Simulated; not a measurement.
Reaction (ligand exchange at a Ge–N bond): `[CH3][GeH]([NH2])[F]` + `N=C=O` → `[CH3][GeH]([F])[N]=C=O` + NH₃

Isolated molecules relaxed with PBE0-D4/def2-TZVP; ΔE leaves out vibrations. CCSD(T)/CBS is the MP2 limit (def2-TZVPP, def2-QZVPP) plus CCSD(T) − MP2 in def2-TZVPP, frozen cores. This one scheme is used for every species. For Ge outer-core shells are correlated without core-valence functions, which leaves a few kJ/mol of doubt a bond. Scalar relativity is left out up to krypton. Each species was taken in one conformer, which may not be the lowest.

`[CH3][GeH]([NH2])[F]`:

Z-matrix (Å, degrees):
```
C
Ge 1 1.931
H 1 1.090 2 110.0
H 1 1.091 2 109.7 3 119.4
H 1 1.090 2 110.3 3 -120.6
N 2 1.817 1 110.4 3 -177.0
F 2 1.757 1 105.4 3 -57.5
H 2 1.534 1 117.1 3 58.4
H 6 1.010 2 115.9 1 52.1
H 6 1.010 2 115.8 1 -177.9
```

`N=C=O`:

Cartesian coordinates in Å:
```
N 0.626 0.210 0.388
C -0.221 -0.346 -0.270
O -0.944 -0.987 -0.914
H 0.539 1.123 0.796
```

`[CH3][GeH]([F])[N]=C=O`:

Cartesian coordinates in Å:
```
C -0.914 0.305 -1.433
Ge -0.381 -0.490 0.233
F 0.423 -1.993 -0.110
N 0.877 0.580 1.010
C 1.797 0.510 1.780
O 2.700 0.520 2.514
H -1.357 1.285 -1.253
H -0.036 0.422 -2.069
H -1.641 -0.331 -1.938
H -1.467 -0.809 1.266
```

NH₃:

Cartesian coordinates in Å:
```
N -0.202 -0.049 -0.190
H 0.184 0.882 -0.285
H -0.549 -0.132 0.758
H 0.567 -0.701 -0.283
```

| species | CCSD/def2-SVP energy (Eh) |
| --- | --- |
| `[CH3][GeH]([NH2])[F]` | -2271.02657 |
| `N=C=O` | -168.10200 |
| `[CH3][GeH]([F])[N]=C=O` | -2382.79172 |
| NH₃ | -56.35105 |

**Question.** Work out ΔE.

**Answer.** ΔE = (-2382.79172) + (-56.35105) − (-2271.02657) − (-168.10200) = -0.01420 Eh = -0.39 eV. CCSD(T)/CBS gives -0.37 eV.

**Question.** What do rigid-rotor, harmonic-oscillator terms from PBE0-D4/def2-TZVP frequencies (298.15 K, 1 bar) make of the CCSD(T)/CBS value? (Best estimate.)

**Answer.** The calculation gave: ΔZPE = +0.02 eV, ΔH = -0.32 eV, ΔS = 4 J/(mol·K), ΔG = -0.34 eV. Modes under 50 cm⁻¹ make the entropy rough.

Largest T1 diagnostic among the species: 0.018.

From PBE to PBE0 (25 % exact exchange), in def2-TZVPP and without D4, ΔE moves by −0.04 eV. In def2-TZVPP, CCSD(T) changes the Hartree–Fock value by +0.09 eV (the triples alone add +0.01 eV) and MP2 changes it by +0.07 eV.

Wall times of runs on species here (4 to 10 atoms): PBE0-D4/def2-TZVPP single point (4 runs), 0.46 to 3.5 s each on 2 to 4 threads; CCSD(T)/def2-SVP single point (4 runs), 0.51 to 15 s each on 2 to 4 threads; PBE0-D4/def2-TZVP relaxation (4 runs), 2.4 s to 2.7 min each on 2 to 4 threads; MP2/def2-QZVPP single point (2 runs), 24 to 29 s each on 4 threads; PBE0-D4/def2-TZVP vibrational analysis (4 runs), 7.5 s to 3.3 min each on 2 to 4 threads; CCSD(T)/def2-TZVPP single point (4 runs), 1.6 s to 6.2 min each on 2 to 4 threads. They ran on various AMD EPYC and Arm Neoverse processors (where recorded). Some hosts were shared, so the times are rough. The program was a development build.
